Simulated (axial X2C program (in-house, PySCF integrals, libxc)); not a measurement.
## Which functional? An output for LvF⁻

An SCF output computed with an in-house all-electron X2C program for linear molecules (integrals from PySCF) for LvF⁻ at 2.392 Å, two-component, state Ω = 0, Lv dyall-acv3z [15s17p12d9f1g], F dyall-av3z [7s6p3d2f] (cores contracted in-house), without its first line:

```
basis functions 252  fitting functions 1240  grid points 5083
iter        total energy     max residual
   1     -52207.092103051     4.30e+00
   2     -52207.150322193     3.07e-02
   3     -52207.151208423     3.97e-03
   4     -52207.151531302     1.93e-03
   5     -52207.151621957     3.72e-04
   6     -52207.151633899     2.30e-04
   7     -52207.151637598     7.26e-05
   8     -52207.151637920     3.05e-05
   9     -52207.151637942     4.10e-06
  10     -52207.151637944     1.29e-06
converged
one-electron -70280.78031613  Coulomb 18685.16328749  exact exchange -771.46764403  xc functional 0.00000000  nuclear repulsion 230.96195995  atomic mean-field constant -71.02892523
```

Task: Which level of theory produced it?
A. PBE0
B. HF
C. r2SCAN

Result: B. The exact-exchange term against the functional term shows a share of 1 of exact exchange.

Run times: 3 timed runs behind this (inputs of 2 atoms) took 9 to 11 s of wall time each, on one thread of Arm Neoverse V1. The hosts were shared with other jobs.
